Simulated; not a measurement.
Species: Dy. Configuration: [Kr] 4d10 4f10 5s2 5p5.75 6s2 6p0.25 (fractional occupations, a model configuration). Calculated with a radial shooting solver on a logarithmic mesh with Libxc functionals: scalar-relativistic Kohn-Sham, HCTH/407, spin-polarised, spherical densities, point nucleus; open shells are filled with parallel spins first (spin-orbit coupling, left out, can overturn this in heavy ions).

Unscreened Slater integrals over Kohn-Sham orbitals (cm^-1). They are taken over the spin-up orbitals.

| integral | value |
|---|---|
| F0(6p,6p) | 34482 |
| F2(6p,6p) | 18135 |
| F0(6p,6s) | 39842 |
| G1(6p,6s) | 22695 |
| F0(6p,4f) | 45944 |
| F2(6p,4f) | 3840.4 |
| G2(6p,4f) | 931.13 |
| G4(6p,4f) | 821.10 |
| F0(6p,5p) | 44899 |
| F2(6p,5p) | 7459.2 |
| G0(6p,5p) | 1252.6 |
| G2(6p,5p) | 1626.9 |
| F0(6s,6s) | 49732 |
| F0(6s,4f) | 65145 |
| G3(6s,4f) | 2063.1 |
| F0(6s,5p) | 62689 |
| G1(6s,5p) | 4197.7 |
| F0(4f,4f) | 245570 |
| F2(4f,4f) | 113900 |
| F4(4f,4f) | 70939 |
| F6(4f,4f) | 50890 |
| F0(4f,5p) | 155760 |
| F2(4f,5p) | 53606 |
| G2(4f,5p) | 29087 |
| G4(4f,5p) | 22096 |
| F0(5p,5p) | 130240 |
| F2(5p,5p) | 69914 |

Derived for the open shells (J is the average intra-shell exchange parameter used in DFT+U). 4f: F4/F2 = 0.623, F6/F2 = 0.447, J = (286 F2 + 195 F4 + 250 F6)/6435 = 9189 cm^-1. 5p: J = F2/5 = 13980 cm^-1. 6p: J = F2/5 = 3627 cm^-1.

Time and hardware: the calculation behind this took 0.35 s on one thread (processor not recorded).
